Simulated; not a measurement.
Basis sets compared for trans-PdH2(CNMe)2 (C4H8N2Pd). Charge 0, multiplicity 1. Geometry PBE-D4/def2-SVP. The program on 4 threads of Intel Xeon Platinum 8259CL on a shared host; times are rough, and most runs start from earlier orbitals.

Cartesian coordinates in Å:
```
Pd 0.000 -0.001 0.000
H 0.968 0.637 1.166
C -1.396 -0.264 1.301
N -2.254 -0.425 2.100
C -3.276 -0.614 3.048
H -3.298 0.229 3.769
H -3.104 -1.552 3.614
H -4.265 -0.681 2.549
H -0.968 -0.638 -1.167
C 1.396 0.263 -1.302
N 2.253 0.424 -2.100
C 3.276 0.614 -3.048
H 3.154 1.595 -3.551
H 3.244 -0.181 -3.821
H 4.271 0.594 -2.558
```

In the def2 sets Pd takes a core potential; there is no spin–orbit coupling.

Binding counts from free atoms (Pd singlet, H doublet, C triplet, N quartet) in the same basis, without a counterpoise term.

| level | functions | energy (Eh) | HOMO (eV) | LUMO (eV) | binding per atom (eV) | wall time |
| --- | --- | --- | --- | --- | --- | --- |
| PBE-D4/def2-SVP | 155 | -394.0731 | -4.83 | -1.67 | 4.17 | 2.3 s |
| PBE-D4/def2-TZVP | 274 | -394.4009 | -4.93 | -1.77 | 4.13 | 3.8 s |
| r2SCAN-D4/def2-TZVP | 274 | -394.5946 | -5.16 | -1.60 | 4.00 | 6.5 s |
| PBE0-D4/def2-SVP | 155 | -394.0416 | -5.78 | -0.83 | 4.02 | 3.2 s |
| PBE0-D4/def2-TZVP (with forces) | 274 | -394.3652 | -5.86 | -0.90 | 3.97 | 8 s |

(1) Estimate the rows for PBE-D4/def2-TZVPD, r2SCAN-D4/def2-TZVPD, PBE0-D4/def2-TZVPD.

Results:

(1) 
| level | functions | energy (Eh) | HOMO (eV) | LUMO (eV) | binding per atom (eV) | wall time |
| --- | --- | --- | --- | --- | --- | --- |
| PBE-D4/def2-TZVPD | 334 | -394.4024 | -4.95 | -1.80 | 4.13 | 5 s |
| r2SCAN-D4/def2-TZVPD | 334 | -394.5958 | -5.18 | -1.62 | 4.00 | 7 s |
| PBE0-D4/def2-TZVPD | 334 | -394.3664 | -5.88 | -0.92 | 3.98 | 7 s |
